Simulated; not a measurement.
Program: an electronic-structure code. Geometries: PBE0-D4/def2-TZVP. ΔE: electronic, gas phase. CCSD(T)/CBS is the MP2 limit (def2-TZVPP, def2-QZVPP) plus CCSD(T) − MP2 in def2-TZVPP, frozen cores. DFT in def2-TZVPP. One conformer a species, not always the lowest.

`C[SiH]1BCC1` + `C[Si](F)(F)F` → `B1CC[SiH2]1` + `CC[Si](F)(F)F`  (redistribution)

`C[SiH]1BCC1`:

Z-matrix (Å, degrees):
```
C
Si 1 1.880
H 1 1.092 2 111.0
H 1 1.093 2 110.4 3 119.8
H 1 1.092 2 111.1 3 -120.2
B 2 2.026 1 115.8 3 81.8
C 2 1.908 1 113.3 3 166.8
H 2 1.495 1 108.6 3 -61.6
C 6 1.572 2 86.2 1 93.5
H 6 1.194 2 144.5 1 -90.1
H 7 1.092 2 120.7 1 24.8
H 7 1.093 2 110.2 1 151.6
H 9 1.095 6 120.5 2 150.5
H 9 1.107 6 102.4 2 -93.3
```

`C[Si](F)(F)F`:

```xyz
8

C    -0.583   -0.246    0.761
Si    0.493    0.208   -0.644
F     2.005    0.338   -0.206
F     0.435   -0.868   -1.798
F     0.074    1.592   -1.279
H    -0.276   -1.206    1.183
H    -0.526    0.510    1.547
H    -1.622   -0.328    0.436
```

`B1CC[SiH2]1`:

Cartesian coordinates in Å:
```
B 0.283 1.267 -0.500
C -0.248 0.677 0.857
C 0.074 -0.834 0.678
Si 0.136 -0.618 -1.215
H 0.630 2.377 -0.766
H -1.341 0.826 0.785
H 0.045 1.136 1.807
H 1.073 -1.057 1.061
H -0.627 -1.532 1.136
H 1.168 -1.355 -2.002
H -1.193 -0.887 -1.841
```

`CC[Si](F)(F)F`:

Cartesian coordinates in Å:
```
C 0.427 1.201 -0.646
C 0.463 0.193 0.503
Si -0.681 -1.223 0.278
F -2.184 -0.749 0.157
F -0.610 -2.239 1.485
F -0.353 -2.038 -1.036
H 1.123 2.023 -0.465
H -0.569 1.632 -0.768
H 0.704 0.736 -1.594
H 1.472 -0.213 0.633
H 0.209 0.677 1.453
```

```
             level  ΔE (kJ/mol)  difference from CCSD(T)/CBS
         r2SCAN-D4         54.8                          2.3
            B2PLYP         51.8                         -0.7
               PBE         50.9                         -1.6
            r2SCAN         54.5                          2.0
    MP2/def2-TZVPP         54.2                          1.7
SCS-MP2/def2-TZVPP         50.5                         -2.0
CCSD(T)/def2-TZVPP         50.7                         -1.8
     HF/def2-QZVPP         47.2                         -5.3
    MP2/def2-QZVPP         55.3                          2.8
SCS-MP2/def2-QZVPP         51.7                         -0.8
       CCSD(T)/CBS         52.5                            0
```

Largest T1 diagnostic among the species: 0.012.

In def2-TZVPP, CCSD(T) changes the Hartree–Fock value by +3.8 kJ/mol (the triples alone add +0.7 kJ/mol) and MP2 changes it by +7.3 kJ/mol.

CCSD(T)/CBS has its own doubt, a few kJ/mol and more with outer-core shells, so smaller differences from it don't rank the levels.

Wall-clock times of runs on species here (8 to 14 atoms): PBE0-D4/def2-TZVPP single point (4 runs), 1.9 to 4 s each; r2SCAN-D4/def2-TZVPP single point (4 runs), 2.8 to 6.5 s each; MP2/def2-QZVPP single point (4 runs), 13 to 35 s each; PBE0-D4/def2-TZVP relaxation (4 runs), 15 to 41 s each; PBE0-D4/def2-TZVP vibrational analysis (3 runs), 71 s to 2.5 min each; CCSD(T)/def2-TZVPP single point (4 runs), 39 s to 6.1 min each. They ran on 2 to 4 threads of various Arm Neoverse and Intel Xeon processors (where recorded). Some hosts were shared, so the times are rough. The program was a development build.
